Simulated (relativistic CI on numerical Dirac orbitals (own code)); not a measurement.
U²⁺: what numerical and physical settings do to a radial Dirac CI calculation

Reference input:

```
atom U  Z=92  charge=2  electrons=90
nucleus A=238  rms_radius_fm=5.8571
hamiltonian dirac-coulomb  breit=on  qed=on  c_scale=1
orbitals kli  potential=per-configuration
slater_scale 1
correlation none
mixing on
grid step=0.0125 r_max=107.9
scf mixing=0.4 start=green max_iterations=150 tolerance=2e-08 node_fill=0.05
configurations
  [Rn] 5f4
  [Rn] 5f2 7s2
end
```

Computed lowest total energy -27987.66419 Ha, first excitation 2399.3 cm⁻¹, 26 SCF steps. Runs with settings changed; * marks those that are bad on purpose:

```csv
Changed,Outcome,Lowest level,ΔE (Ha),First excitation (cm⁻¹),SCF steps,Message
SCF mixing 0.2,converged,5f⁴ ⁵I4,1.48e-08,2399.3,33,
"Breit term off, grid step 0.02",converged,5f⁴ ⁵I4,-37.6,2550.9,26,
iteration limit 2 *,not converged,,,,2,SCF of 1s2 2s2 2p6 3s2 3p6 3d10 4s2 4p6 4d10 4f14 5s2 5p6 5d10 5f4 6s2 6p6 did not converge
configuration list: repeat *,refused,,,,0,a configuration is listed twice
```

With so few configurations and no correlation, terms lie too far apart (by 10 to 50 % near neutrality), their order can be wrong, and levels of other configurations are missing.
